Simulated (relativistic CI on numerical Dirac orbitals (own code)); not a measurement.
# Ra54+: sensitivity of the levels to the model

Base calculation: Dirac-Coulomb-Breit CI, KLI orbitals optimised for each configuration, model QED (radiative potential, 1s self-energy scaled to tabulated hydrogen-like ionisation energies), unscaled Slater integrals.

CI space (outside the closed core [Ar] 3d10): 4s2.4p4, 4s.4p5, 4s2.4p3.4d, 4p6, 4s2.4p3.4f, 4s.4p4.4d, 4s.4p4.4f, 4s2.4p2.4d.4f, 4p5.4d, 4s.4p3.4d2, 4p5.4f, 4s.4p3.4f2, 4p4.4d.4f, 4s2.4p3.5s, 4s2.4p2.4f.5s, 4s2.4p3.5p, 4p5.5s, 4s.4p3.4d.5s, 4s2.4p3.5d, 4s.4p4.5s, 4s2.4p3.5f, 4s.4p4.5p, 4s2.4p3.5g, 4p4.4f.5s, 4s.4p4.5d, 4s.4p4.5f, 4s2.4p3.6s, 4s2.4p2.4d2, 4s2.4p.4d3, 4s2.4p.4d2.4f, 4s.4p2.4d3, 4s.4p2.4d2.4f, 4s2.4p.4d2.5s, 4s2.4p2.4f2, 4s2.4p.4d.4f2, 4s2.4p.4f3, 4s.4p2.4d.4f2, 4s.4p2.4f3, 4s2.4p.4f2.5s, 4s2.4p2.5s2, 4s2.4p.4d.5s2, 4s2.4p.4f.5s2, 4s.4p2.4d.5s2, 4s.4p2.4f.5s2. Double excitations out of closed p, d and f shells are left out; levels of such configurations are missing from the list, as are those of other unlisted configurations, and high levels can miss mixing partners. These lack a partner that the ground configuration has and come out too high: 4s2.4p3.5p, 4s2.4p3.5d, 4s.4p4.5s, 4s2.4p3.5f, 4s.4p4.5p.

Variants: (1) P86 correlation estimate; (2) one mean potential for all configurations. Shifts of the energy above 4s2.4p4 3P_2, in eV, for the lowest level and the first level of each name with at least 55 % of one term (blank where a level changes its place among those of its configuration and J or its character, or is not in the variant):

```tsv
Level	Base	Δ(1)	Δ(2)
4s2.4p4 3P_2	0.000	0.000	0.000
4s2.4p4 1S_0	11.656	0.000	0.000
4s2.4p3.4d 3P°_0	207.826	+0.218	-0.031
4s2.4p4 3P_1	237.508	+0.001	+0.002
4s2.4p4 1D_2	243.186	+0.003	+0.002
4s.4p5 3P°_2	379.065	+0.078	+0.031
4s2.4p2.4d2 3P_0	427.039	+0.420	-0.024
4s2.4p4 3P_0	485.203	+0.004	+0.005
4s2.4p3.4d 3G°_5	495.216	+0.221	-0.039
4s2.4p3.4f 3D_1	502.056	+1.864	-0.214
4s.4p4.4d 3D_1	594.124	+0.296	+0.004
4s.4p4.4d 3P_0	600.407	+0.297	+0.003
```

At this charge energies of transitions that change n are usually good to better than 1 %, and those within a shell (Δn = 0) to a few per cent.

Ionisation energy from the two ground configurations alone: base 3297.96 eV; P86 correlation estimate 3299.82 eV. The NIST ASD value (theoretical) is 3298 eV.

LS names give the leading component of a level, which can be under half, so a name can repeat, a term be missing and a line seem to break the LS rules.

Cost: 3 timed runs behind this needed 17 to 19 s of wall time each, on one thread of Intel Xeon 6975P-C (Granite Rapids). The hosts were shared with other jobs, which can slow a run.
